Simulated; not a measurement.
Which is lower?

The two ends of one reaction step of CH7BO3, closed shell (PBE0-D4/def2-TZVP).

A:

B1  (-0.684, -0.657, -0.122)
C2  (0.616, -0.878, 0.724)
O3  (-1.578, -1.637, -0.449)
O4  (-0.988, 0.607, -0.559)
H5  (1.195, 2.956, 0.096)
O6  (1.294, 2.384, -0.667)
H7  (0.388, -0.746, 1.788)
H8  (1.386, -0.147, 0.470)
H9  (1.034, -1.882, 0.610)
H10  (-1.327, -2.505, -0.130)
H11  (-1.810, 0.632, -1.059)
H12  (0.474, 1.874, -0.703)
(Å)

B:

```
12
angstrom
B -0.9555 0.4554 -0.9720
C 1.3382 -0.6378 1.3613
O -1.0916 -0.8215 -1.4383
O -1.7635 0.9051 0.0336
H 1.8519 -0.0792 0.5791
O -0.0145 1.2841 -1.5146
H 0.6097 0.0100 1.8489
H 2.0631 -0.9897 2.0951
H 0.8238 -1.4904 0.9182
H -0.4679 -1.0187 -2.1404
H -2.3790 0.2321 0.3317
H -0.0147 2.1506 -1.1026
```

Program: an electronic-structure code. Basis: def2-TZVPP. Cores are frozen in the correlated methods. B3LYP uses VWN-RPA correlation.

Task: Which structure is lower at CCSD(T), and by how much? (Judge from chemistry; the value comes from the calculation.)

Result: The calculation gives: B, by 107.3 kJ/mol (electronic energy, against the other). By their contacts, A is a complex of CH₅BO₂ ([CH3][B]([OH])[OH]) + H₂O and B is a complex of BH₃O₃ ([OH][B]([OH])[OH]) + CH₄.

All methods give the same order:

| method | E(B) − E(A) (kJ/mol) |
| --- | --- |
| SPW92 | -94.1 |
| PBE-D4 | -99.1 |
| BLYP-D4 | -105.8 |
| r2SCAN-D4 | -109.8 |
| B97M-V | -111.3 |
| PBE0-D4 | -103.3 |
| B3LYP-D4 | -108.9 |
| r2SCAN0-D4 | -110.8 |
| BHLYP-D4 | -114.2 |
| CAM-B3LYP-D4 | -109.8 |
| wB97X-V | -106.7 |
| wB97M-V | -106.6 |
| B2PLYP | -109.3 |
| PBE-QIDH | -106.5 |
| RPA on PBE | -107.1 |
| HF | -127.9 |
| MP2 | -106.7 |
| CCSD | -109.7 |
| CCSD(T) | -107.3 |

T1 diagnostic: at most 0.012.

Labels in which every atom is bracketed show which atoms are joined, not bond orders.

For scale, one of the runs: CCSD(T)/def2-TZVPP, 253 basis functions, launched by `dft run in.yaml --threads 8 --pin off --events-out ev --progress --plain --max-ram 19148MiB`. Hardware: 8 CPU threads of an Arm Neoverse V2, shared host. Wall time 96 s; peak host memory 6.1 GiB.
